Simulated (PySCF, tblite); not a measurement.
Isomers of C9H7 (doublet state), one GFN2-xTB conformer each. Single-point energies are computed at B3LYP/pcH-1 (PySCF, gas phase, no added dispersion term), electronic only. GFN2-xTB treats the open shell by occupation alone, and not every SCF solution was tested for stability.

**Question.** Rank them by B3LYP/pcH-1 energy, lowest first (kJ/mol).
A. `C#CC1=[C]C=C/C1=C/C` [radical]
B. `C#CC1=CC=[C]/C1=C/C` [radical]
C. `[CH:1]#[C:2][CH:3][C:4]#[C:5]/[CH:6]=[CH:7]/[CH:8]=[CH2:9]` (doublet state) with C6–C7–C8–C9 180°
D. `C1/C(=C/C)C(C#C)=C[C]=1` [radical]
E. `[CH:1]#[C:2]/[CH:3]=[C:4](\[C:5]#[CH:6])[C:7]([CH2:8])=[CH2:9]` (doublet state) with C3–C4–C7–C8 36°, C4–C7–C8–H 3° and 180°
F. `C#Cc1ccc([CH2])cc1` [radical]

**Answer.** F (0.0), C (208.6), D (256.8), B (258.8), A (259.7), E (287.7).

Neighbours under 21 kJ/mol apart (C#CC1=C[C]=C/C1=C/C and C#CC1=CC=[C]/C1=C/C; C#CC1=CC=[C]/C1=C/C and C#CC1=[C]C=C/C1=C/C) can change places with a better method, another conformer or zero-point energy. GFN2-xTB itself gives, in the same order: 0.0, 232.1, 243.7, 245.7, 247.4, 303.1. Both levels put the same isomer lowest; measured from each level's own lowest isomer, the values differ by up to 23.5 kJ/mol (C#C[CH]C#C/C=C/C=C: 232.1 against 208.6).

**Question.** What happens when harmonic zero-point energies from GFN2-xTB frequencies are added?

**Answer.** 
| SMILES | ZPE (kJ/mol) | electronic (kJ/mol) | with ZPE (kJ/mol) |
| --- | --- | --- | --- |
| C#Cc1ccc([CH2])cc1 | 315.6 | 0.0 | 0.0 |
| C#C[CH]C#C/C=C/C=C | 303.3 | 208.6 | 196.3 |
| C#CC1=C[C]=C/C1=C/C | 312.6 | 256.8 | 253.9 |
| C#CC1=CC=[C]/C1=C/C | 312.6 | 258.8 | 255.7 |
| C#CC1=[C]C=C/C1=C/C | 312.4 | 259.7 | 256.6 |
| C#C/C=C(\C#C)C([CH2])=C | 300.9 | 287.7 | 273.0 |

The zero-point energies span 14.7 kJ/mol. The order is unchanged.

Wall times with 16 atoms in the input: PySCF (6 runs), 2.2 to 3.5 min each. They ran on one thread of AMD EPYC or Intel Xeon at 2.5 GHz. The hosts were shared with other jobs, which can slow a run.
